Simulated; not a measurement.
Task: These are the eigenvalues of the occupied orbitals of an atom or ion with whole-number occupations (eV). Calculated with a radial shooting solver on a logarithmic mesh with Libxc functionals: scalar-relativistic Kohn-Sham, PBE, spin-polarised, spherical densities, finite nucleus; Fermi nuclear charge, rms radius of each element as measured or else 0.836 A^(1/3) + 0.57 fm.

orbital  eigenvalue
1s up     -107010.5
1s down   -107010.4
2s up     -19774.45
2s down   -19774.42
2p up     -16619.51
2p down   -16619.47
3s up     -4947.045
3s down   -4947.006
3p up     -4062.946
3p down   -4062.908
3d up     -3253.993
3d down   -3253.957
4s up     -1244.727
4s down   -1244.667
4p up     -955.3828
4p down   -955.3157
4d up     -650.0295
4d down   -649.9535
4f up     -321.5270
4f down   -321.4480
5s up     -283.0044
5s down   -282.8663
5p up     -195.6365
5p down   -195.4659
5d up     -100.4787
5d down   -100.1475
6s up      -59.5862
6p up      -38.0124
6p down    -37.2951
7s up      -16.3097
7s down    -16.2220

Which element is it, and in what charge state? The configuration may be excited. Open shells, if any, are filled with parallel spins first.

Result: Z = 89, actinium, charge +2: Ac2+ in [Xe] 4f14 5d10 6s1 6p6 7s2. The list shows which subshells hold electrons but not how many an open one holds; the 1s level, -3932.6 hartree, gives Z - s = 88.7 by -(Z - s)^2/2, which with screening and relativity narrows Z to a few neighbours, and the depths of the outer levels then fix element, charge and occupations together.

Time and hardware: the calculation behind this took 0.43 s of wall time on one thread (processor not recorded).
